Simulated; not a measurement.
## Energy profile

The step: CH₆ClNOSi ([CH3][NH][SiH]([OH])[Cl]) → SiHClO ([O][SiH][Cl]) + CH₅N ([CH3][NH2]) (still joined by a long Si–N bond); bonds formed: N2–H5; bonds broken: O4–H5; bonds weakened to dative contacts: Si1–N2 (atoms numbered as in the saddle structure below).

```
11
angstrom
Si -0.8358 0.5493 1.0647
N 0.3216 0.3514 -0.3546
C 0.7112 -0.9685 -0.8456
O -1.9152 1.0149 0.0163
H -0.7906 0.7859 -0.7188
H -0.9548 -0.7198 1.8114
Cl -0.0154 1.9095 2.3633
H 1.0790 1.0229 -0.4091
H 1.5049 -1.4070 -0.2372
H -0.1553 -1.6304 -0.8093
H 1.0503 -0.9082 -1.8810
```

Electronic energies by CCSD(T) at an estimated basis limit (MP2 extrapolated from triple and quadruple zeta, plus CCSD(T) − MP2 in triple zeta), on PBE0-D4/def2-TZVP structures; CH₆ClNOSi, singlet; no counterpoise correction. Computed with an electronic-structure code (basis: def2-TZVPP and def2-QZVPP); correlated methods freeze the cores. Extrapolation: Hartree–Fock as exp(−7.88 √X), correlation as X^−2.97.

Problem. Give the profile in kJ/mol, counted from the start structure. (To be estimated.)

Solution. Computed:
| point | kJ/mol |
| --- | --- |
| start structure | 0.0 |
| saddle | 166.8 |
| end structure | 98.2 |
| separated: SiHClO (linked as [O][SiH][Cl]; Si1, O4, H6, Cl7; singlet) + CH₅N (linked as [CH3][NH2]; N2, C3, H5, H8, H9, H10, H11; singlet) | 264.0 |

T1 diagnostic: at most 0.019.

For scale, one of the runs: CCSD(T)/def2-TZVPP, 261 basis functions, launched by `dft run in.yaml --threads 8 --pin off --events-out ev --progress --plain --max-ram 19148MiB`. Time: 87 s of wall clock on 8 CPU threads of an Arm Neoverse V2; the host was shared. Peak host memory: 6.2 GiB.
